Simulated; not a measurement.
InH2(nPr) (C₃H₉In). The state is a singlet with charge 0. Geometry PBE-D4/def2-SVP; atoms count from 1.

```xyz
13

C     0.5390   -0.4043   -0.4370
C    -0.3804    0.4599    0.4415
C     0.3513    1.6386    1.0958
In   -0.5151   -2.0892   -1.3823
H    -0.5658   -3.6652   -0.6100
H    -1.3651   -1.8660   -2.9025
H     0.9902    0.2107   -1.2450
H     1.3759   -0.8167    0.1660
H    -0.8453   -0.1622    1.2395
H    -1.2296    0.8533   -0.1618
H     0.7917    2.3097    0.3287
H    -0.3291    2.2477    1.7267
H     1.1824    1.2836    1.7406
```

In the def2 sets In takes a core potential; there is no spin–orbit coupling. Another isomer (singlet) lies 0.55 eV lower at PBE0-D4/def2-TZVP; other spin states weren't run for this one.

**Question.** Estimate the Mulliken populations from the PBE0/def2-TZVP orbitals of the program.

**Answer.** 
| atom | charge (e) |
| --- | --- |
| C1 | -0.52 |
| C2 | -0.23 |
| C3 | -0.35 |
| In4 | 0.51 |
| H5 | -0.11 |
| H6 | -0.12 |
| H7 | 0.12 |
| H8 | 0.13 |
| H9 | 0.11 |
| H10 | 0.11 |
| H11 | 0.11 |
| H12 | 0.12 |
| H13 | 0.11 |
Mulliken values depend strongly on the basis.

**Question.** And the Mayer bond orders between heavy atoms (over 0.3)?

**Answer.** C1–C2 1.03 (1.54 Å); C1–In4 0.84 (2.20 Å); C2–C3 1.00 (1.53 Å).
